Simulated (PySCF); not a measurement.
## [Y(mal)]2+ at several levels of theory

Computed with PySCF 2.14.0 (density fitting, no spin-orbit coupling) at the geometry relaxed with PBE0:

```xyz
9
[Y(mal)]2+ (singlet)
Y     0.0000    0.0000   -0.9050
O     1.2969    0.0000    0.6452
O    -1.2969    0.0000    0.6452
C     1.2164    0.0000    1.9456
C    -1.2164    0.0000    1.9456
C     0.0000    0.0000    2.6231
H     2.1764    0.0000    2.4845
H    -2.1764    0.0000    2.4845
H     0.0000    0.0000    3.7160
```

```json
{"level": "PBE0", "basis": "Y def2-SVP with ECP28, O def2-SVP, C def2-SVP, H def2-SVP", "state": "singlet", "HOMO (eV)": "-17.03", "gap (eV)": "4.51", "charge on Y1 (e)": "1.75", "dipole about the centre of mass (D)": "3.12", "largest force component (eV/Å)": "0.01"}
{"level": "PBE", "basis": "the same", "state": "singlet", "HOMO (eV)": "-16.14", "gap (eV)": "2.65", "charge on Y1 (e)": "1.63", "dipole about the centre of mass (D)": "2.52", "largest force component (eV/Å)": "0.59"}
{"level": "PBE0", "basis": "Y def2-TZVP with ECP28, O def2-TZVP, C def2-TZVP, H def2-TZVP", "state": "singlet", "HOMO (eV)": "-16.93", "gap (eV)": "4.50", "charge on Y1 (e)": "1.83", "dipole about the centre of mass (D)": "3.05", "largest force component (eV/Å)": "0.46"}
```

Charges are Mulliken's, which hang on the basis. The relaxation used the grid (50, 194), these runs (75, 302) or, all-electron (x2c bases, spin-free X2C Hamiltonian), (99, 590).

(1) What does wB97X with Y def2-SVP with ECP28, O def2-SVP, C def2-SVP, H def2-SVP give here?

Results:

(1) state singlet, HOMO (eV) -19.07, gap (eV) 8.86, charge on Y1 (e) 1.79, dipole about the centre of mass (D) 3.72, largest force component (eV/Å) 0.16. Time: 9.2 s on 2 threads of Intel(R) Xeon(R) Platinum 8488C (Sapphire Rapids), with other jobs on the host, from an already converged density.
